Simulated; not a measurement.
Program: an electronic-structure code. Geometries: PBE0-D4/def2-TZVP. ΔE: electronic, gas phase. CCSD(T)/CBS is the MP2 limit (def2-TZVPP, def2-QZVPP) plus CCSD(T) − MP2 in def2-TZVPP, frozen cores. Functionals use def2-TZVPP. One conformer a species, not always the lowest.

`FCNC[SiH3]` + `O[SiH2][SiH3]` → `FCO[SiH2][SiH3]` + `NC[SiH3]`  (substitution at a C–N bond)

`FCNC[SiH3]`:

Cartesian coordinates in Å:
```
F -1.845 0.713 -1.843
C -1.923 0.348 -0.486
N -0.784 -0.320 -0.021
C 0.464 0.427 -0.045
Si 1.857 -0.549 0.764
H -2.063 1.281 0.066
H -2.801 -0.293 -0.391
H -0.691 -1.237 -0.436
H 0.326 1.348 0.533
H 0.762 0.739 -1.056
H 3.145 0.171 0.584
H 1.958 -1.888 0.118
H 1.594 -0.741 2.213
```

`O[SiH2][SiH3]`:

Cartesian coordinates in Å:
```
O -1.915 0.457 0.645
Si -0.773 0.391 -0.550
Si 1.320 -0.310 0.250
H -2.102 -0.350 1.125
H -1.191 -0.529 -1.648
H -0.690 1.768 -1.095
H 2.291 -0.402 -0.875
H 1.203 -1.657 0.878
H 1.855 0.633 1.269
```

`FCO[SiH2][SiH3]`:

Cartesian coordinates in Å:
```
F 2.166 -0.968 0.354
C 1.247 -0.604 1.315
O 0.023 -1.154 1.044
Si -0.849 -0.857 -0.345
Si -0.705 1.392 -1.009
H 1.600 -0.990 2.274
H 1.214 0.494 1.316
H -0.389 -1.737 -1.451
H -2.246 -1.217 0.001
H 0.683 1.756 -1.399
H -1.146 2.300 0.085
H -1.599 1.586 -2.183
```

`NC[SiH3]`:

Z-matrix (Å, degrees):
```
C
Si 1 1.883
N 1 1.458 2 110.1
H 1 1.102 2 109.4 3 -127.3
H 1 1.095 2 107.0 3 118.1
H 2 1.489 1 110.0 3 174.3
H 2 1.490 1 109.4 3 55.2
H 2 1.485 1 111.0 3 -64.6
H 3 1.012 1 111.3 2 178.1
H 3 1.012 1 110.9 2 -62.8
```

```
         level  ΔE (kJ/mol)
     r2SCAN-D4         30.2
        B2PLYP         30.9
           PBE         32.7
          PBE0         31.7
 HF/def2-TZVPP         23.6
MP2/def2-TZVPP         33.0
 HF/def2-QZVPP         23.5
  HF/CBS(def2)         23.5
```

**Question.** What does CCSD(T)/CBS give? (An estimate is asked.)

**Answer.** The program gave: +31.3 kJ/mol. The listed levels differ from it by -1.1, -0.4, 1.4, 0.4, -7.7, 1.7, -7.8, -7.8 kJ/mol.

Largest T1 diagnostic among the species: 0.013.

In def2-TZVPP, CCSD(T) changes the Hartree–Fock value by +5.5 kJ/mol (the triples alone add +0.5 kJ/mol) and MP2 changes it by +9.4 kJ/mol.

CCSD(T)/CBS has its own doubt, a few kJ/mol and more with outer-core shells, so smaller differences from it don't rank the levels.

Wall-clock times of runs on species here (9 to 13 atoms): PBE0-D4/def2-TZVPP single point (4 runs), 1.9 to 3.4 s each on 2 to 4 threads; r2SCAN-D4/def2-TZVPP single point (4 runs), 3.7 to 5.5 s each on 2 to 4 threads; MP2/def2-QZVPP single point (4 runs), 11 to 29 s each on 2 to 4 threads; PBE0-D4/def2-TZVP relaxation (4 runs), 18 to 45 s each on 2 to 4 threads; PBE0-D4/def2-TZVP vibrational analysis (3 runs), 80 s to 6.8 min each on 2 to 4 threads; CCSD(T)/def2-TZVPP single point (4 runs), 2.4 s to 3.6 min each on 2 to 4 threads, plus one NVIDIA H100 GPU for one of the runs. They ran on various AMD EPYC and Arm Neoverse processors (where recorded). Some hosts and some GPUs were shared with other jobs. The program was a development build.
